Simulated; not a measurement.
Neutral moscovium, 115 electrons, occupied as [Rn] 5f14 6d10 7s2 7p3 (a chosen configuration; the ground configuration is not known).

Calculated with a radial shooting solver on a logarithmic mesh with Libxc functionals: scalar-relativistic Kohn-Sham, exchange-only r2SCAN, spin-unpolarised, spherical densities, finite nucleus; meta-GGA in the generalised Kohn-Sham scheme; Fermi nuclear charge, rms radius 6.1 fm (estimated from 0.836 A^(1/3) + 0.57 fm).

Energy parts (eV):
| part | energy |
|---|---|
| total | -1372149.40 |
| kinetic | 1862568.96 |
| electron-nucleus | -3698388.05 |
| Hartree | 482984.89 |
| exchange | -19315.20 |

Orbitals (lengths in bohr, moments of r in powers of bohr; <r^-3> diverges for s and p1/2):
orbital  occ.  eigenvalue (eV)       <r>  <r^-3>
1s          2        -207057.6  0.009298       -
2s          2        -42785.87   0.03909       -
2p          6        -31480.50   0.04012  132500
3s          2        -11570.25    0.1025       -
3p          6        -8560.528    0.1131   35360
3d         10        -6832.876    0.1048    2962
4s          2        -3365.564    0.2185       -
4p          6        -2391.536    0.2475   10410
4d         10        -1732.246    0.2560   826.3
4f         14        -1135.066    0.2425   193.3
5s          2        -901.7837    0.4308       -
5p          6        -578.0622    0.5010    2996
5d         10        -334.6194    0.5623   213.8
6s          2        -177.9245    0.8659       -
5f         14        -112.6511    0.6558   38.20
6p          6         -87.1090     1.082   640.5
6d         10         -21.5772     1.470   29.79
7s          2         -18.2038     2.067       -
7p          3          -3.4692     3.350   51.73

The highest occupied level is 7p at -3.469 eV. Summed over all electrons, <r^2> = 98.14 bohr^2, which gives a Langevin (diamagnetic) susceptibility term of -77.7 x 10^-6 cm^3/mol. The density falls to 0.001 e/bohr^3 at r = 4.98 bohr.

Timing: the run behind this needed 0.23 s of wall time on one thread (processor not recorded).
